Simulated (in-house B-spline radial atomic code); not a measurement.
Orbital energies and mean radii along the 73-electron series, configuration 1s2 2s2 2p6 3s2 3p6 3d10 4s2 4p6 4d10 4f14 5s2 5p6 5d3/2(4) 5d5/2(1). The effective charge is n√(-2ε), a non-relativistic measure. Computed with a B-spline radial code for spherical atoms: Dirac-Hartree-Fock, jj configuration that fills j = l - 1/2 first, finite nuclei.

| ion | Z | energy of 5s1/2 (Eh) | mean radius of 5s1/2 (bohr) | energy of 4d5/2 (Eh) | mean radius of 4d5/2 (bohr) | effective charge of 5s1/2 |
| --- | --- | --- | --- | --- | --- | --- |
| Pb9+ | 82 | -11.189 | 0.84473 | -21.323 | 0.43427 | 23.653 |
| Bi10+ | 83 | -12.413 | 0.82089 | -23.101 | 0.42558 | 24.913 |
| Po11+ | 84 | ? | ? | ? | ? | ? |
| At12+ | 85 | -15.027 | 0.77686 | -26.87 | 0.40912 | 27.411 |
| Rn13+ | 86 | -16.416 | 0.7565 | -28.86 | 0.40133 | 28.65 |
| Fr14+ | 87 | ? | ? | ? | ? | ? |
| Ra15+ | 88 | -19.362 | 0.71864 | -33.044 | 0.38654 | 31.115 |

Question: Fill in the row of Po11+.

Answer: energy of 5s1/2 (Eh): -13.692; mean radius of 5s1/2 (bohr): 0.7983; energy of 4d5/2 (Eh): -24.95; mean radius of 4d5/2 (bohr): 0.4172; effective charge of 5s1/2: 26.165.

Question: Fill in the row of Fr14+.

Answer: energy of 5s1/2 (Eh): -17.862; mean radius of 5s1/2 (bohr): 0.73711; energy of 4d5/2 (Eh): -30.918; mean radius of 4d5/2 (bohr): 0.3938; effective charge of 5s1/2: 29.885.

Question: How does the screening of 5s1/2 change?

Answer: Z less the effective charge goes from 58.35 at Z = 82 to 56.89 at Z = 88; as the effective charge is taken from the energy by the non-relativistic formula, relativistic binding enters this too.

Run times: 7 timed runs behind this needed 0.99 to 1.6 s of wall time each (median 1.4 s), on one thread (processor not recorded).
